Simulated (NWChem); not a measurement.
Species: C$_{4}$H$_{6}$O; SMILES C1(C)COC=1

```xyz
11

C      0.0038    -1.9583     0.0030
C     -0.0436    -0.4805     0.0218
C     -0.9452     0.5019     0.1872
O     -0.1137     1.5895     0.0488
C      0.9600     0.6341    -0.1466
H      0.6742    -2.3593     0.7823
H      0.3673    -2.3469    -0.9637
H     -0.9967    -2.3811     0.1759
H     -2.0143     0.6290     0.3760
H      1.4141     0.7560    -1.1434
H      1.7269     0.7432     0.6375
```
Atoms are numbered in this order, from 1.

Level: PBE0/def2-SVP (NWChem), optimised geometry, unscaled harmonic frequencies. 

List the harmonic frequencies with IR intensities, and the thermochemistry.


```json
[
 {"frequency (cm⁻¹)": "151", "IR intensity (km/mol)": "0.0"},
 {"frequency (cm⁻¹)": "265", "IR intensity (km/mol)": "2.4"},
 {"frequency (cm⁻¹)": "319", "IR intensity (km/mol)": "1.2"},
 {"frequency (cm⁻¹)": "442", "IR intensity (km/mol)": "30.2"},
 {"frequency (cm⁻¹)": "699", "IR intensity (km/mol)": "0.4"},
 {"frequency (cm⁻¹)": "871", "IR intensity (km/mol)": "9.5"},
 {"frequency (cm⁻¹)": "930", "IR intensity (km/mol)": "26.2"},
 {"frequency (cm⁻¹)": "964", "IR intensity (km/mol)": "11.3"},
 {"frequency (cm⁻¹)": "973", "IR intensity (km/mol)": "29.9"},
 {"frequency (cm⁻¹)": "1023", "IR intensity (km/mol)": "37.4"},
 {"frequency (cm⁻¹)": "1061", "IR intensity (km/mol)": "1.5"},
 {"frequency (cm⁻¹)": "1095", "IR intensity (km/mol)": "58.0"},
 {"frequency (cm⁻¹)": "1127", "IR intensity (km/mol)": "1.9"},
 {"frequency (cm⁻¹)": "1223", "IR intensity (km/mol)": "2.6"},
 {"frequency (cm⁻¹)": "1298", "IR intensity (km/mol)": "14.3"},
 {"frequency (cm⁻¹)": "1328", "IR intensity (km/mol)": "20.6"},
 {"frequency (cm⁻¹)": "1406", "IR intensity (km/mol)": "8.5"},
 {"frequency (cm⁻¹)": "1445", "IR intensity (km/mol)": "9.5"},
 {"frequency (cm⁻¹)": "1461", "IR intensity (km/mol)": "2.4"},
 {"frequency (cm⁻¹)": "1462", "IR intensity (km/mol)": "10.7"},
 {"frequency (cm⁻¹)": "1765", "IR intensity (km/mol)": "3.9"},
 {"frequency (cm⁻¹)": "3038", "IR intensity (km/mol)": "34.6"},
 {"frequency (cm⁻¹)": "3077", "IR intensity (km/mol)": "26.3"},
 {"frequency (cm⁻¹)": "3109", "IR intensity (km/mol)": "13.2"},
 {"frequency (cm⁻¹)": "3149", "IR intensity (km/mol)": "14.1"},
 {"frequency (cm⁻¹)": "3155", "IR intensity (km/mol)": "9.6"},
 {"frequency (cm⁻¹)": "3241", "IR intensity (km/mol)": "5.4"}
]
```

```yaml
zero_point_energy: 57.3 kcal/mol
thermal correction to the enthalpy at 298.15 K (with zero-point energy): 61.0 kcal/mol
heat capacity Cv: 17.3 cal/(mol K)
entropy at 298.15 K and 1 atm (symmetry number 1): 71.2 cal/(mol K)
dipole_moment: 1.66 D
```

Rigid rotor and harmonic oscillator.
